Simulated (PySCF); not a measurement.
A side-by-side comparison of computed properties.

First species: C7H15P.
SMILES: `CCCP1CC(C)C1`

Second species: C₆H₇BrNPS.
Numbering: `[CH3:1][S:2][c:3]1[c:4]([Br:5])[n:6][cH:7][p:8][c:9]1[CH3:10]` (hydrogens: H11, H12, H13 on C1; H14 on C7; H15, H16, H17 on C10)

Levels: wB97X-D/def2-SVPD for dipole moment, HOMO energy, LUMO energy, HOMO–LUMO gap, static isotropic polarisability and electronic spatial extent ⟨r²⟩ about the centre of nuclear charge; TDDFT wB97X-D/def2-SVPD for lowest singlet excitation; TDA wB97X-D/def2-SVPD for lowest triplet excitation (Tamm–Dancoff); ΔSCF wB97X-D/def2-SVPD for vertical ionisation energy; PBE0-D3(BJ)/def2-SVP for rotational constant A and rotational constant C. Geometries: PBE0-D3(BJ)/def2-SVP. All species are isolated and taken at one optimised geometry, non-relativistic unless stated; the electronic structure was computed with PySCF and density fitting.

The conformers computed, where there is a choice (atom-mapped SMILES and torsion angles):
- `[CH3:1][CH2:2][CH2:3][P:4]1[CH2:5][CH:6]([CH3:7])[CH2:8]1`: C1–C2–C3–P4 177°, C2–C3–P4–C5 162°
- `[CH3:1][S:2][c:3]1[c:4]([Br:5])[n:6][cH:7][p:8][c:9]1[CH3:10]`: C1–S2–C3–C4 -75°

```csv
property,column X,column Y
dipole moment,1.47 D,2.63 D
HOMO energy,-8.06 eV,-8.52 eV
LUMO energy,2.30 eV,-0.49 eV
HOMO–LUMO gap,10.36 eV,8.03 eV
lowest singlet excitation,5.86 eV,3.83 eV
lowest triplet excitation (Tamm–Dancoff),4.81 eV,3.13 eV
static isotropic polarisability,109.7 au,145.9 au
vertical ionisation energy,8.18 eV,8.64 eV
electronic spatial extent ⟨r²⟩ about the centre of nuclear charge,1667 bohr²,2617 bohr²
rotational constant A,3.536 GHz,1.007 GHz
rotational constant C,0.770 GHz,0.392 GHz
```

(1) Which column belongs to which species?

(2) How does each property change from the first species to the second?

Answers

(1) Column X is the first species and column Y the second. The first has 23 atoms and 72 electrons, the second 17 and 116.

(2) dipole moment +1.16 D; HOMO energy -0.46 eV; LUMO energy -2.79 eV; HOMO–LUMO gap -2.33 eV; lowest singlet excitation -2.03 eV; lowest triplet excitation (Tamm–Dancoff) -1.68 eV; static isotropic polarisability +36.2 au; vertical ionisation energy +0.46 eV; electronic spatial extent ⟨r²⟩ about the centre of nuclear charge +950 bohr²; rotational constant A -2.529 GHz; rotational constant C -0.378 GHz.

On the first: No computed singlet falls in the visible range (750 to 380 nm, 1.65 to 3.26 eV); S1 lies 2.60 eV above its blue end. The principal polarisabilities are 97.3, 99.5 and 132.4 au; their mean is the isotropic value.

On the second: In wavenumbers S1 is 30900 cm⁻¹ (1 eV = 8065.54 cm⁻¹). S1 lies 4.20 eV below the HOMO–LUMO gap; its leading configuration is HOMO→LUMO, weight 0.66. The calculation is non-relativistic and has no spin–orbit coupling, an omission that weighs most on bromine.

Wall time of the runs with 17 to 23 atoms in the input: PBE0-D3(BJ)/def2-SVP geometry optimisation (2 runs), 2.5 to 6.6 min each; TDDFT wB97X-D/def2-SVPD (2 runs), 3 to 19 min each. They ran on one thread of Arm Neoverse N1 or Arm Neoverse V1. This isn't a like-for-like benchmark. The hosts were shared with other jobs, which can slow a run.
